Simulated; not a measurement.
One start relaxed at several levels (unnamed code in def2-TZVP; correlated levels with the program's default frozen cores; the program runs unrestricted): ZnCl, multiplicity 2.

```xyz
2

Zn    -0.6455    -0.6665    -0.6603
Cl     0.6455     0.6665     0.6603
```
Charge 0, spin multiplicity 2.

CCSD(T) started from a stationary point reached with PBE0/def2-TZVP. Bonds are judged by distance (1.2 times the sum of covalent radii, 1.32 for bridging hydrogen, 1.5 where pieces are held stiffly; atoms across a flat four-ring of two O, N, S or halogen bridges, and doubly bridged s-block atoms, are not joined).

The multiplicity alone is fixed; the levels may sit in different spatial states.

```
level         first stationary point  lowering from it (kcal/mol)  final structure  point group  Cl–Zn bonds (Å)  lowest mode (cm⁻¹)  rough cost (core-s, shared machine)
------------  ----------------------  ---------------------------  ---------------  -----------  ---------------  ------------------  -----------------------------------
PBE                          minimum                          0.0       same bonds          C∞v            2.174                 352                                   20
r2SCAN                       minimum                          0.0       same bonds          C∞v            2.148                 376                                   40
B3LYP (VWN5)                 minimum                          0.0       same bonds          C∞v            2.186                 350                                   30
PBE0                         minimum                          0.0       same bonds          C∞v            2.159                 372                                   30
CCSD(T)                      minimum                          0.0       same bonds          C∞v            2.161                 378      1000 (from a pre-relaxed start)
```

No other multiplicity that converged ends lower.
PBE, r2SCAN, B3LYP (VWN5), PBE0: At the end point <S²> = 0.75.
CCSD(T): At the end point <S²> of the reference = 0.75.
CCSD(T): Frozen core orbitals: 10, fewer than the noble-gas cores hold.
